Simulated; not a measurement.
Po4+, 80 electrons, occupied as [Xe] 4f14 5d10 6s1 7s1 (not the ground configuration). Method: Dirac Kohn-Sham, LDA (Slater exchange, Perdew-Wang correlation), spin-unpolarised, spherical densities, finite nucleus; Fermi nuclear charge, rms radius 5.5628 fm; computed with a radial shooting solver on a logarithmic mesh with Libxc functionals.

Normalised radial functions P(r) = r R(r) (large component), r in bohr:

r	4f7/2	5p3/2	6s1/2
0.001113	0.0000	0.0024	0.0481
0.001785	0.0000	0.0057	0.0652
0.002839	0.0000	0.0131	0.0840
0.004551	0.0000	0.0299	0.1005
0.007297	0.0001	0.0652	0.1029
0.0116	0.0003	0.1303	0.0732
0.01861	0.0018	0.2322	-0.0072
0.02959	0.0090	0.3267	-0.1170
0.04744	0.0420	0.2751	-0.1525
0.07605	0.1647	-0.0859	0.0242
0.121	0.4983	-0.4632	0.2260
0.1939	1.1012	-0.0485	-0.0345
0.3109	1.5619	0.6789	-0.3086
0.4944	1.2990	-0.0915	0.2549
0.7927	0.5688	-1.1971	0.3389
1.261	0.1126	-0.7893	-0.6073
2.021	0.0069	-0.1431	-0.8057
3.24	0.0001	-0.0052	-0.2350
5.153	0.0000	0.0000	-0.0137
8.262	0.0000	0.0000	-0.0001

4f7/2: eigenvalue -217.33 eV, 0 radial nodes, <r> = 0.432 bohr, 90 % of the charge inside 0.681 bohr. 5p3/2: eigenvalue -145.48 eV, 3 radial nodes at r = 0.0698, 0.199, 0.480 bohr, <r> = 0.943 bohr, 90 % of the charge inside 1.36 bohr. 6s1/2: eigenvalue -58.415 eV, 5 radial nodes at r = 0.0180, 0.0728, 0.187, 0.419, 0.951 bohr, <r> = 1.85 bohr, 90 % of the charge inside 2.62 bohr.

Time and hardware: the calculation behind this took 0.21 s of wall time on one thread (processor not recorded).
